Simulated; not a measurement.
```yaml
crystal:
  periodic: [false, false, false]
  atoms:
    - {symbol: O, position_ang: [-0.414780, 1.141659, -1.071447]}
    - {symbol: C, position_ang: [0.661506, 0.260427, -0.760138]}
    - {symbol: Ga, position_ang: [0.291569, -0.799668, 0.887273]}
    - {symbol: O, position_ang: [-1.229308, -0.304427, 1.695212]}
    - {symbol: H, position_ang: [-1.138469, 0.622854, -1.428841]}
    - {symbol: H, position_ang: [1.532608, 0.896197, -0.576292]}
    - {symbol: H, position_ang: [0.932048, -0.369374, -1.616972]}
    - {symbol: H, position_ang: [1.059671, -1.965815, 1.582369]}
    - {symbol: H, position_ang: [-1.606444, 0.471947, 1.271735]}
basis:
  gaussian: {orbitals: aug-cc-pVDZ}
hamiltonian: {xc: {name: SVWN5}, pseudopotentials: {relativity: scalar}}
scf: {lower_state_search: light}
output: {forces: true}
```

```sh
$ dft run in.yaml --threads 4 --pin off --events-out ev --progress --plain --max-ram 10444MiB
```

It prints (some lines left out):

```
Functional definition: SVWN5
1336 factors; their error is unknown
mean field evaluation 1: about -57864.3191 eV, gradient 9.0e1 eV
mean field evaluation 2: about -57751.0074 eV, gradient 2.2e2 eV
mean field evaluation 4: about -57879.5286 eV, gradient 2.6e1 eV
mean field evaluation 8: about -57880.9701 eV, gradient 2.1e-1 eV
mean field evaluation 16: about -57880.9418 eV, gradient 1.5e-4 eV
mean field -57880.94179392 eV, -2127.0853778151 hartree, gradient 5.2e-5 eV, S^2 0.000000; 0 other end points of the search recorded, 0 dependent functions left out
reference -57880.94185997 eV, -2127.0853802424 hartree; 29, 29 occupied and 121, 121 virtual orbitals, 1336 factors
Total energy: -57880.94185997 eV, -2127.0853802424 hartree
Relativity: scalar
Atom 0 at    -0.414780     1.141659    -1.071447 Å, force     0.651252     0.291699     0.366878 eV/Å
Atom 1 at     0.661506     0.260427    -0.760138 Å, force    -0.751970    -0.011997     0.509416 eV/Å
Atom 2 at     0.291569    -0.799668     0.887273 Å, force     0.208096     0.104663    -0.320213 eV/Å
Atom 3 at    -1.229308    -0.304427     1.695212 Å, force     0.341351    -0.690921     0.378557 eV/Å
Atom 4 at    -1.138469     0.622854    -1.428841 Å, force    -0.602527    -0.394653    -0.276245 eV/Å
Atom 5 at     1.532608     0.896197    -0.576292 Å, force     0.434111     0.314407     0.149837 eV/Å
Atom 6 at     0.932048    -0.369374    -1.616972 Å, force     0.118912    -0.368209    -0.382742 eV/Å
Atom 7 at     1.059671    -1.965815     1.582369 Å, force    -0.104173     0.070023     0.006942 eV/Å
Atom 8 at    -1.606444     0.471947     1.271735 Å, force    -0.295052     0.684989    -0.432430 eV/Å
Dipole moment:     0.161488    -0.096698    -0.410608 e Å
```

Run time 1.6 s (4 threads of an Arm Neoverse V2 on a shared host); peak host memory 0.2 GiB.
